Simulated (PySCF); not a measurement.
```xyz
12

C      2.6571     0.1721    -0.1496
C      1.5982    -0.0899     0.6023
C     -1.5962    -0.0008    -0.7920
C     -2.6589    -0.0811    -0.0050
H      3.2261    -0.6163    -0.6277
H      2.9984     1.1863    -0.3204
H      1.0260     0.6964     1.0788
H      1.2537    -1.1028     0.7717
H     -1.1234    -0.8826    -1.2069
H     -1.1478     0.9501    -1.0521
H     -3.1293     0.8024     0.4105
H     -3.1039    -1.0338     0.2562
```

Charge 0, multiplicity 1.

Task: Give the Mulliken and meta-Löwdin atomic charges from B3LYP-D3(BJ)/def2-TZVP (PySCF).

Result: 
```csv
atom,Mulliken (e),meta-Löwdin (e)
C1,-0.22,-0.24
C2,-0.23,-0.23
C3,-0.23,-0.23
C4,-0.22,-0.24
H5,0.11,0.12
H6,0.11,0.12
H7,0.12,0.12
H8,0.11,0.12
H9,0.11,0.12
H10,0.12,0.12
H11,0.11,0.12
H12,0.11,0.12
```
